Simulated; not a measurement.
```yaml
crystal:
  periodic: [false, false, false]
  atoms:
    - {symbol: Fe, position_ang: [0.942657, -0.074837, -0.217077]}
    - {symbol: Br, position_ang: [1.459476, 0.134407, 2.455928]}
    - {symbol: Br, position_ang: [0.233845, -0.233354, -2.846076]}
    - {symbol: Br, position_ang: [3.524818, -0.335312, -0.778090]}
    - {symbol: O, position_ang: [-1.258318, 0.107769, 0.280316]}
    - {symbol: C, position_ang: [-2.418487, -0.865945, -0.316169]}
    - {symbol: C, position_ang: [-3.784051, -0.534912, 0.644871]}
    - {symbol: C, position_ang: [-3.563236, 1.123484, 1.016004]}
    - {symbol: C, position_ang: [-1.891562, 1.188199, 1.318580]}
    - {symbol: H, position_ang: [-2.006398, -2.024227, -0.254324]}
    - {symbol: H, position_ang: [-2.580062, -0.571390, -1.503739]}
    - {symbol: H, position_ang: [-4.836996, -0.772376, 0.050256]}
    - {symbol: H, position_ang: [-3.766182, -1.209481, 1.680414]}
    - {symbol: H, position_ang: [-3.861255, 1.825286, 0.042699]}
    - {symbol: H, position_ang: [-4.225165, 1.505778, 1.983268]}
    - {symbol: H, position_ang: [-1.358704, 2.275747, 1.100162]}
    - {symbol: H, position_ang: [-1.596538, 0.834855, 2.463887]}
    - {symbol: O, position_ang: [1.024053, 2.240345, -0.300898]}
    - {symbol: C, position_ang: [0.328979, 3.131448, -1.467856]}
    - {symbol: C, position_ang: [0.691066, 4.734534, -1.037526]}
    - {symbol: C, position_ang: [2.281524, 4.560757, -0.427718]}
    - {symbol: C, position_ang: [2.165798, 3.122600, 0.473801]}
    - {symbol: H, position_ang: [-0.869827, 2.846477, -1.495741]}
    - {symbol: H, position_ang: [0.822309, 2.819328, -2.554920]}
    - {symbol: H, position_ang: [0.606752, 5.502556, -1.997903]}
    - {symbol: H, position_ang: [-0.072169, 5.136937, -0.151647]}
    - {symbol: H, position_ang: [3.080624, 4.422508, -1.359418]}
    - {symbol: H, position_ang: [2.655851, 5.510365, 0.262810]}
    - {symbol: H, position_ang: [3.197610, 2.454142, 0.513607]}
    - {symbol: H, position_ang: [1.763850, 3.310149, 1.624796]}
    - {symbol: O, position_ang: [0.685637, -2.397970, -0.105744]}
    - {symbol: C, position_ang: [0.689362, -3.214978, 1.300797]}
    - {symbol: C, position_ang: [0.626828, -4.847142, 0.836067]}
    - {symbol: C, position_ang: [1.630125, -4.831554, -0.550835]}
    - {symbol: C, position_ang: [1.160878, -3.388872, -1.322431]}
    - {symbol: H, position_ang: [-0.266156, -2.814974, 1.968057]}
    - {symbol: H, position_ang: [1.727386, -2.947114, 1.912962]}
    - {symbol: H, position_ang: [1.024037, -5.598116, 1.729681]}
    - {symbol: H, position_ang: [-0.526993, -5.177511, 0.536877]}
    - {symbol: H, position_ang: [2.817371, -4.767819, -0.214675]}
    - {symbol: H, position_ang: [1.487810, -5.814245, -1.280847]}
    - {symbol: H, position_ang: [2.063092, -2.828024, -1.941679]}
    - {symbol: H, position_ang: [0.190407, -3.537496, -2.070494]}
basis:
  gaussian: {orbitals: STO-3G}
magnetization: {spin_polarized: true, initial_magnetization: 1}
hamiltonian: {xc: {name: B2PLYP}}
accuracy: high
scf: {omitted_lower_state_checks: [starts]}
output: {forces: true}
```

```sh
$ dft run in.yaml --threads 2 --pin off --events-out ev --progress --plain --max-ram 22528MiB --backend cuda --devices 0, --max-vram 18GiB
```

It prints (some lines left out):

```
Functional definition: B2PLYP
3936 factors; integrals over basis functions are off by at most 1.6e-7 eV
mean field evaluation 1: about -260229.3435 eV, gradient 1.1e2 eV
mean field evaluation 2: about -260230.1031 eV, gradient 1.1e2 eV
mean field evaluation 4: about -260222.0716 eV, gradient 1.4e2 eV
mean field evaluation 8: about -260469.2447 eV, gradient 3.3e1 eV
mean field evaluation 16: about -260513.3313 eV, gradient 4.9e-1 eV
mean field evaluation 32: about -260513.3661 eV, gradient 2.9e-3 eV
mean field -260513.36609122 eV, -9573.6896215505 hartree, gradient 4.8e-9 eV, S^2 2.736457; 0 other end points of the search recorded, 0 dependent functions left out
47 core orbitals not correlated: weight in the atoms' cores, before any rotation towards them, 1.000 or more for the frozen orbitals, at most 0.000 for the correlated occupied ones
reference -260513.36614193 eV, -9573.6896234142 hartree; 79, 78 occupied and 45, 46 virtual orbitals, 3936 factors
second order -36.07735093 eV of doubles, -0.00000000 eV of singles
Total energy: -260523.10702668 eV, -9574.0475943262 hartree
Atom 0 force     1.612776    -0.147166    -0.337225 eV/Å
Atom 1 force    -0.876145    -0.174030    -2.195129 eV/Å
Atom 2 force     0.195435     0.198024     2.360807 eV/Å
Atom 3 force    -1.982214     0.229401     0.410028 eV/Å
Atom 4 force    -2.417629     0.134905     0.598356 eV/Å
Atom 5 force     0.469125     0.604190     0.213625 eV/Å
Atom 6 force    -0.115338    -0.073233     0.272857 eV/Å
Atom 7 force    -0.193963     0.093072    -0.202166 eV/Å
Atom 8 force     0.255942    -0.678919    -0.332679 eV/Å
Atom 9 force    -1.122482     3.433486     0.019319 eV/Å
Atom 10 force     0.487790    -0.724913     3.501886 eV/Å
Atom 11 force     3.296691     0.866994     1.706135 eV/Å
Atom 12 force     0.063188     2.123550    -3.230701 eV/Å
Atom 13 force     1.030428    -2.235210     2.991611 eV/Å
Atom 14 force     2.119142    -1.328343    -2.890565 eV/Å
Atom 15 force    -1.585113    -3.232547     0.411763 eV/Å
Atom 16 force    -0.885519     0.900693    -3.379313 eV/Å
Atom 17 force     0.481175     2.421763    -0.546734 eV/Å
Atom 18 force     0.584027    -0.369611     0.274886 eV/Å
Atom 19 force    -0.080909     0.148663     0.197087 eV/Å
Atom 20 force     0.168017     0.092911    -0.262120 eV/Å
Atom 21 force    -0.565399    -0.411230    -0.447199 eV/Å
Atom 22 force     3.544562     0.865729     0.318859 eV/Å
Atom 23 force    -1.337387     0.886040     3.230083 eV/Å
Atom 24 force     0.399742    -2.462037     2.889764 eV/Å
Atom 25 force     2.396211    -1.349925    -2.719367 eV/Å
Atom 26 force    -2.539913     0.334424     2.888305 eV/Å
Atom 27 force    -1.317018    -2.945016    -2.025367 eV/Å
Atom 28 force    -3.039921     1.847199    -0.320772 eV/Å
Atom 29 force     1.041603    -0.531533    -3.428816 eV/Å
Atom 30 force     0.568456    -2.457270     0.329834 eV/Å
Atom 31 force     0.409617     0.329914    -0.562812 eV/Å
Atom 32 force    -0.186505    -0.138587    -0.106037 eV/Å
Atom 33 force     0.291858    -0.086017     0.132803 eV/Å
Atom 34 force    -0.132138     0.447958     0.641476 eV/Å
Atom 35 force     2.695311    -1.197331    -2.165506 eV/Å
Atom 36 force    -2.998453    -0.779687    -1.882313 eV/Å
Atom 37 force    -1.065256     2.398811    -2.783483 eV/Å
Atom 38 force     3.601480     1.122634     0.879556 eV/Å
Atom 39 force    -3.732382    -0.108543    -1.012782 eV/Å
Atom 40 force     0.248278     3.062227     2.252534 eV/Å
Atom 41 force    -2.553835    -1.535872     1.980299 eV/Å
Atom 42 force     2.766664     0.424432     2.329215 eV/Å
Dipole moment:    -1.764804     0.161786     0.395517 e Å
Checks for a lower state left out: starts
```

It took 2.3 min on 2 threads of AMD EPYC 7R13 on a shared host and a share (18 GiB) of an NVIDIA H100 80GB HBM3, peak host memory 3.6 GiB.

Correlated methods freeze 47 core orbitals; core or outer-core shells of Fe, Br are correlated, in sets that lack core-valence functions. The charge 0 doublet is spin-contaminated (final ⟨S²⟩ up to 2.74, 0.75 for a pure state).
